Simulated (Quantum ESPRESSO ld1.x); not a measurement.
Task: The aim is neutral uranium in [Rn] 5f3 6d1 7s2. What will ld1.x (Quantum ESPRESSO 7.5) do with this input?

```
 &input
    zed=92.0,
    iswitch=1,
    rel=1,
    lsd=1,
    dft='PW',
    config='[Rn] 5f3 6d1 7s2',
    tr2=1e-25,
    prefix='ld1',
    max_out_wfc=37,
    file_charge='ld1.rho',
 /
```

Result: Usable despite the warning. The threshold lies below the rounding noise, so the cycle runs to its limit and warns, but the energy differs from the sound run by less than 1e-5 hartree.

Output (excerpt):

```
     Program LD1 v.7.5 starts

     Message from routine scf:
     warning: convergence not achieved
     --------------------------- All-electron run ----------------------------

     scalar relativistic calculation

     atomic number is 92.00
     dft =PW   lsd =1 sic =0 latt =0  beta=0.20 tr2=1.0E-25
     Exchange-correlation= PW
                           (   1   4   0   0   0   0   0)
     mesh =2141 r(mesh) =  99.30654 a.u. xmin = -8.00 dx = 0.00800
     1 Ry =  13.60569312 eV, c = 137.03599908

     n l     nl                  e(Ry)          e(Ha)          e(eV)
     1 0     1S 1( 1.00)     -8527.6371     -4263.8185   -116024.4133
     2 0     2S 1( 1.00)     -1594.5258      -797.2629    -21694.6284
     2 1     2P 1( 3.00)     -1324.3179      -662.1590    -18018.2631
     3 0     3S 1( 1.00)      -402.5579      -201.2789     -5477.0786
     3 1     3P 1( 3.00)      -327.6012      -163.8006     -4457.2412
     4 0     4S 1( 1.00)      -102.5116       -51.2558     -1394.7411
     4 1     4P 1( 3.00)       -78.0358       -39.0179     -1061.7306
     3 2     3D 1( 5.00)      -262.7072      -131.3536     -3574.3129
     5 0     5S 1( 1.00)       -22.8281       -11.4141      -310.5923
     5 1     5P 1( 3.00)       -15.2511        -7.6256      -207.5018
     4 2     4D 1( 5.00)       -53.4694       -26.7347      -727.4885
     6 0     6S 1( 1.00)        -3.5801        -1.7901       -48.7098
     5 2     5D 1( 5.00)        -7.3114        -3.6557       -99.4772
     4 3     4F 1( 7.00)       -27.4128       -13.7064      -372.9706
     6 1     6P 1( 3.00)        -1.7580        -0.8790       -23.9185
     5 3     5F 1( 3.00)        -0.2990        -0.1495        -4.0680
     6 2     6D 1( 1.00)        -0.2051        -0.1026        -2.7908
     7 0     7S 1( 1.00)        -0.3391        -0.1695        -4.6133
     1 0     1S 2( 1.00)     -8527.6372     -4263.8186   -116024.4147
     2 0     2S 2( 1.00)     -1594.5241      -797.2620    -21694.6053
     2 1     2P 2( 3.00)     -1324.3164      -662.1582    -18018.2430
     3 0     3S 2( 1.00)      -402.5394      -201.2697     -5476.8274
     3 1     3P 2( 3.00)      -327.5822      -163.7911     -4456.9824
     4 0     4S 2( 1.00)      -102.4971       -51.2485     -1394.5440
     4 1     4P 2( 3.00)       -78.0224       -39.0112     -1061.5484
     3 2     3D 2( 5.00)      -262.6916      -131.3458     -3574.1017
     5 0     5S 2( 1.00)       -22.7616       -11.3808      -309.6874
     5 1     5P 2( 3.00)       -15.1657        -7.5829      -206.3400
     4 2     4D 2( 5.00)       -53.4548       -26.7274      -727.2894
     6 0     6S 2( 1.00)        -3.4565        -1.7282       -47.0280
     5 2     5D 2( 5.00)        -7.2054        -3.6027       -98.0350
     4 3     4F 2( 7.00)       -27.3925       -13.6963      -372.6940
     6 1     6P 2( 3.00)        -1.6493        -0.8247       -22.4399
     5 3     5F 2( 0.00)        -0.1823        -0.0911        -2.4798
     6 2     6D 2( 0.00)        -0.1438        -0.0719        -1.9569
     7 0     7S 2( 1.00)        -0.2979        -0.1490        -4.0536

     final scf error:  3.7E-18 reached in 201 iterations

     Etot =  -55930.308009 Ry,  -27965.154005 Ha, -760970.607047 eV
     Total magnetization:    4.00 Bohr mag.

     Ekin =   65848.636727 Ry,   32924.318364 Ha,  895916.343876 eV
     Encl = -141685.935216 Ry,  -70842.967608 Ha,-1927735.354397 eV
     Eh   =   20823.144110 Ry,   10411.572055 Ha,  283313.308610 eV
     Exc  =    -916.153629 Ry,    -458.076815 Ha,  -12464.905135 eV
```

Run on one thread of a shared host, so times are rough (Intel(R) Xeon(R) Processor @ 2.60GHz): 2.3 s of CPU time, 2.5 s wall, 201 iterations on 2141 mesh points.
